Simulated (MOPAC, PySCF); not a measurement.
Stepwise substitution at one centre (Ga OH-H). Isolated molecules, 0 K electronic values unless said otherwise. One relaxed conformer stands for each flexible species; it need not be the lowest. Strings in code marks are SMILES.

Quantity: vertical ionisation energy (energy after one electron is removed minus that of the parent at the parent's geometry), in eV.

Level 1: B3LYP/6-31G* // CAM-B3LYP-D3(BJ)/def2-TZVP (PySCF)
Level 2: minus the HOMO energy of PBE-D3(BJ)/def2-TZVP // CAM-B3LYP-D3(BJ)/def2-TZVP (PySCF)
Level 3: minus the HOMO energy of PM6 // CAM-B3LYP-D3(BJ)/def2-TZVP (MOPAC)
Level 4: minus the HOMO energy of TPSSh-D3(BJ)/def2-TZVP // CAM-B3LYP-D3(BJ)/def2-TZVP (PySCF)

```json
[
 {"species": "`[GaH3]`", "level 2": "7.35", "level 3": "12.33", "level 4": "8.04"},
 {"species": "`[OH][Ga]([OH])[OH]`", "level 2": "7.17", "level 3": "12.11", "level 4": "7.93"},
 {"species": "`[OH][GaH][OH]` (H–O–Ga–O torsion 0°, O–Ga–O–H torsion 0°)", "level 2": "7.06", "level 3": "11.87", "level 4": "7.80"}
]
```

### Question
What does level 1 give for each, and how far do the other levels lie from it on average?

### Answer

- `[GaH3]`: 11.30
- `[OH][Ga]([OH])[OH]`: 10.95
- `[OH][GaH][OH]` (H–O–Ga–O torsion 0°, O–Ga–O–H torsion 0°): 10.90
Mean absolute difference from level 1, which has limits of its own, over these rows (drawn at random from the members that have all these levels): level 2 3.86 eV, level 3 1.05 eV, level 4 3.13 eV.
